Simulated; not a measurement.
`OC[SiH](O)[SiH3]` + `S[CH2][GaH2]` → `[SiH3][CH2][GaH2]` + `OC[SiH](O)S`  (redistribution)

Calculated with an electronic-structure code (gas phase, PBE0-D4/def2-TZVP geometries, no zero-point term in ΔE). CCSD(T)/CBS is the MP2 limit (def2-TZVPP, def2-QZVPP) plus CCSD(T) − MP2 in def2-TZVPP, frozen cores. DFT in def2-TZVPP. For Ga outer-core shells are correlated without core-valence functions, which leaves a few kJ/mol of doubt a bond. Scalar relativity is left out up to krypton. Each species was taken in one conformer, which may not be the lowest. Close contacts that the SMILES don't draw, and that count in the energies: Ga···S 2.62 Å in `S[CH2][GaH2]`.

Task: Is it downhill or uphill in electronic energy at CCSD(T)/CBS, and by how much? (Estimate.)

Result: Computed: Downhill: ΔE = -1.39 eV.

Task: What do these levels give: PBE0-D4, ωB97X-V, B2PLYP, PBE0, MP2/CBS(def2), CCSD/CBS(def2)? (Best estimate.)

Result: the program gave: PBE0-D4 -1.30, ωB97X-V -1.38, B2PLYP -1.40, PBE0 -1.29, MP2/CBS(def2) -1.50, CCSD/CBS(def2) -1.42 eV.

Largest T1 diagnostic among the species: 0.013.

In def2-TZVPP, CCSD(T) changes the Hartree–Fock value by +0.19 eV (the triples alone add +0.04 eV) and MP2 changes it by +0.09 eV. From PBE to PBE0 (25 % exact exchange), in def2-TZVPP and without D4, ΔE moves by −0.11 eV.

Wall times of runs on species here (8 to 13 atoms): PBE0-D4/def2-TZVPP single point (4 runs), 3.3 to 5.5 s each; MP2/def2-QZVPP single point (4 runs), 20 to 39 s each; PBE0-D4/def2-TZVP relaxation (4 runs), 24 to 70 s each; CCSD(T)/def2-TZVPP single point (4 runs), 63 s to 5.1 min each. They ran on 2 to 4 threads of Arm Neoverse V1 or Arm Neoverse V2. The hosts were shared with other jobs. The program was a development build.
